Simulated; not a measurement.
An input meant for C7H7BF6O2⁻, that is BMe2(hfac) with one electron more (charge -1, doublet; scaled by 1.05).

```yaml
crystal:
  periodic: [false, false, false]
  atoms:
    - {symbol: B, position_ang: [1.052610, -0.031393, 0.937816]}
    - {symbol: C, position_ang: [0.703124, 0.028000, 2.566454]}
    - {symbol: H, position_ang: [-0.433543, 0.098911, 2.780359]}
    - {symbol: H, position_ang: [1.207104, 0.946476, 3.059262]}
    - {symbol: H, position_ang: [1.102565, -0.913510, 3.109029]}
    - {symbol: C, position_ang: [2.630134, -0.137772, 0.410409]}
    - {symbol: H, position_ang: [2.716602, -0.176404, -0.744500]}
    - {symbol: H, position_ang: [3.143383, -1.086432, 0.831059]}
    - {symbol: H, position_ang: [3.244604, 0.773570, 0.774207]}
    - {symbol: O, position_ang: [0.364393, 1.302528, 0.220190]}
    - {symbol: C, position_ang: [-0.631606, 1.254711, -0.661057]}
    - {symbol: C, position_ang: [-1.106716, 2.698395, -1.177090]}
    - {symbol: F, position_ang: [-0.023757, 3.394196, -1.727110]}
    - {symbol: F, position_ang: [-1.617708, 3.442256, -0.104580]}
    - {symbol: F, position_ang: [-2.108387, 2.584986, -2.156175]}
    - {symbol: C, position_ang: [-1.274529, 0.029641, -1.139673]}
    - {symbol: C, position_ang: [-0.761091, -1.232107, -0.587623]}
    - {symbol: C, position_ang: [-1.416302, -2.618049, -1.074543]}
    - {symbol: D, position_ang: [-0.842308, -3.713206, -0.439202]}
    - {symbol: F, position_ang: [-1.246195, -2.755299, -2.464899]}
    - {symbol: F, position_ang: [-2.797974, -2.606743, -0.807409]}
    - {symbol: O, position_ang: [0.222089, -1.334586, 0.295632]}
    - {symbol: H, position_ang: [-2.126515, 0.051821, -1.900534]}
basis:
  gaussian: {orbitals: def2-SVP, fitting: {mean_field: cc-pVTZ-jkfit}}
total_charge: -1
magnetization: {spin_polarized: true, initial_magnetization: 1}
hamiltonian: {xc: {name: B3LYP}, dispersion: d3bj, pseudopotentials: {relativity: scalar}}
scf: {omitted_lower_state_checks: [starts]}
```

```sh
$ dft run in.yaml --threads 2 --pin off --events-out ev --progress --plain --max-ram 22528MiB --backend cuda --devices 0, --max-vram 18GiB
```

It prints (some lines left out):

```
Error: YAML parse error: error: line 22 column 16: `D` is not an element symbol (H … Og, case-exact)
  --> <input>:22:16
   |
20 |     - {symbol: C, position_ang: [-0.761091, -1.232107, -0.587623]}
21 |     - {symbol: C, position_ang: [-1.416302, -2.618049, -1.074543]}
22 |     - {symbol: D, position_ang: [-0.842308, -3.713206, -0.439202]}
   |                ^ `D` is not an element symbol (H … Og, case-exact)
23 |     - {symbol: F, position_ang: [-1.246195, -2.755299, -2.464899]}
24 |     - {symbol: F, position_ang: [-2.797974, -2.606743, -0.807409]}
   |
```

In this input an element symbol is wrong. The program refused the input.

Time and hardware: the run behind this (23 atoms in its input) lasted 0.05 s of wall time on one NVIDIA H100 GPU, with 2 threads of AMD EPYC 7R13. The host and GPU were shared, so the time is rough. The program was a development build.
